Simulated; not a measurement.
Two structures of CH4AlClO, singlet, reached by relaxing down either side of one saddle point (PBE0-D4/def2-TZVP). Energies are electronic, without zero-point energy. Computed with an electronic-structure code (basis: def2-TZVPP and def2-QZVPP); correlated methods freeze the cores. Extrapolation: Hartree–Fock as exp(−7.88 √X), correlation as X^−2.97. First:

Al1  (-0.503, 0.637, -0.072)
C2  (0.839, -0.616, 0.543)
O3  (-1.433, 0.464, -1.473)
H4  (-1.360, -0.281, -2.067)
Cl5  (-0.895, 2.377, 1.025)
H6  (0.610, -0.956, 1.557)
H7  (1.819, -0.132, 0.588)
H8  (0.923, -1.494, -0.101)
(Å)

Second:

Al1  (-1.126, 1.200, -0.369)
C2  (0.688, -0.806, 0.160)
O3  (-1.787, 0.659, -1.716)
H4  (-0.013, -0.744, -0.688)
Cl5  (-0.570, 2.263, 1.315)
H6  (0.168, -0.851, 1.118)
H7  (1.405, 0.017, 0.159)
H8  (1.234, -1.740, 0.019)
(Å)

Task: Which bonds change from the first to the second?

Result: CH₄AlClO ([CH3][Al]([OH])[Cl]) → AlClO + CH₄; bonds formed: C2–H4; bonds broken: Al1–C2, O3–H4.

Task: Give the saddle point's structure and its height above each. (Judge from chemistry; the value comes from the calculation.)

Result: Computed: 70.46 kcal/mol above the first and 12.25 kcal/mol above the second (CCSD(T) at an estimated basis limit (MP2 extrapolated from triple and quadruple zeta, plus CCSD(T) − MP2 in triple zeta)).
Al1  (-0.823, 0.969, -0.185)
C2  (0.573, -0.646, 0.154)
O3  (-1.361, 0.252, -1.535)
H4  (-0.267, -0.510, -0.810)
Cl5  (-0.697, 2.415, 1.294)
H6  (0.218, -0.874, 1.163)
H7  (1.461, -0.010, 0.200)
H8  (0.895, -1.596, -0.281)
(Å)

No T1 diagnostic of these runs exceeds 0.022.

Labels in which every atom is bracketed show which atoms are joined, not bond orders.

For scale, one of the runs: CCSD(T)/def2-TZVPP, 202 basis functions, launched by `dft run in.yaml --threads 4 --pin off --events-out ev --progress --plain --max-ram 9574MiB`. Hardware: 4 CPU threads of an Arm Neoverse V1, shared host. Wall time 48 s; peak host memory 2.4 GiB.
